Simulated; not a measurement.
Results of a calculation; reference values are marked as such.
Pt, configuration [Kr] 4d10 4f14 5s2 5p5 5d9 6s1 6d1 (not the ground configuration).

Code: a radial shooting solver on a logarithmic mesh with Libxc functionals. Model: Dirac Kohn-Sham, LDA (Slater exchange, VWN5 correlation), spin-unpolarised, spherical densities, point nucleus; open shells are shared between the two j in proportion to 2j + 1.

Energy parts (Ry):
part                       energy
total                 -36868.3835
kinetic                42186.5646
electron-nucleus      -92677.0626
Hartree                14314.7619
exchange-correlation    -692.6475

Orbitals (lengths in bohr, moments of r in powers of bohr; <r^-3> diverges for s and p1/2):
orbital     occ.  eigenvalue (Ry)   <r^-3>       <r^4>      <r^2>
1s1/2          2        -5752.249        -   4.526e-07  0.0004064
2s1/2          2        -1010.514        -  0.00006628   0.006149
2p1/2          2        -968.7519        -  0.00003948   0.004359
2p3/2          4        -841.7870    19600  0.00006038   0.005549
3s1/2          2        -237.9388        -    0.002420    0.04000
3p1/2          2        -219.1716        -    0.002114    0.03650
3p3/2          4        -191.2682     4530    0.002893    0.04296
3d3/2          4        -159.9451    790.3    0.001926    0.03300
3d5/2          6        -153.9268    658.9    0.002118    0.03476
4s1/2          2        -51.72123        -     0.05496     0.1948
4p1/2          2        -43.76450        -     0.05890     0.1991
4p3/2          4        -37.10037     1083     0.08020     0.2325
4d3/2          4        -24.05149    168.8     0.09714     0.2469
4d5/2          6        -22.81202    137.5      0.1067     0.2589
4f5/2          6         -6.11889    28.03      0.2113     0.3184
4f7/2          8         -5.86415    26.65      0.2242     0.3276
5s1/2          2         -8.24137        -       1.480      1.008
5p1/2    1.66667         -5.67554        -       2.133      1.189
5p3/2    3.33333         -4.54181    181.1       3.102      1.428
5d3/2        3.6         -1.13802    15.93       14.19      2.774
5d5/2        5.4         -1.02505    12.47       16.90      3.010
6s1/2          1         -0.84087        -       93.61      7.736
6p1/2          0         -0.40407        -       290.2      13.03
6p3/2          0         -0.32546    12.10       478.6      16.64
6d3/2        0.4         -0.05384   0.1463       20560      112.8
6d5/2        0.6         -0.05277   0.1235       21580      116.0
7s1/2          0         -0.13272        -        7826      72.41
7d3/2          0         -0.00133  0.06001      989800      694.0
7d5/2          0         -0.00090  0.04814     1275000      757.0

The highest occupied level is 6d5/2 at -0.718 eV. The configuration is held as typed, so some empty levels lie below it. The density falls to 0.001 e/bohr^3 at r = 4.09 bohr.

Time and hardware: the calculation behind this took 0.26 s on one thread (processor not recorded).
